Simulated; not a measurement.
The numbers below are computed, except where a source is named.
Db III, configuration [Rn] 5f14 6d2 7s1. Level of theory: Dirac Kohn-Sham, PBE, spin-unpolarised, spherical densities, point nucleus; open shells fill j = l - 1/2 first (a radial shooting solver on a logarithmic mesh with Libxc functionals).

Normalised radial functions P(r) = r R(r) (large component), r in bohr:

```
   r/bohr * 7s1/2, o 6d3/2 (the largest magnitude, 0.757, reaches the edge; | marks zero, & curves that meet)
0.0005565                             o*
0.0007603                             o*
 0.001039                             o*
 0.001419                             o *
 0.001939                             o *
 0.002648                             o *
 0.003618                             o *
 0.004943                             o *
 0.006753                             o *
 0.009226                             o*
   0.0126                             &
  0.01722                           * |o
  0.02352                          *  | o
  0.03214                          *  |  o
   0.0439                            *|   o
  0.05998                             | *   o
  0.08194                             |   * o
   0.1119                             | o*
   0.1529                         o*  |
   0.2089                     o *     |
   0.2854                         o   *
   0.3868                             |     o *
   0.5285                             |   *       o
    0.722                    *        |    o
   0.9863                 *o          |
    1.347     o                       |*
    1.841  o                          |                  *
    2.515        o                    |                        *
    3.436                 o           |                  *
    4.694                         o   |       *
    6.412                            o| *
     8.76                             &
```

7s1/2: eigenvalue -20.517 eV, 6 radial nodes at r = 0.0118, 0.0505, 0.131, 0.283, 0.585, 1.32 bohr, <r> = 2.77 bohr, 90 % of the charge inside 3.96 bohr. 6d3/2: eigenvalue -19.234 eV, 3 radial nodes at r = 0.126, 0.328, 0.800 bohr, <r> = 2.11 bohr, 90 % of the charge inside 3.19 bohr.

The run behind this took 0.22 s on one thread (processor not recorded).
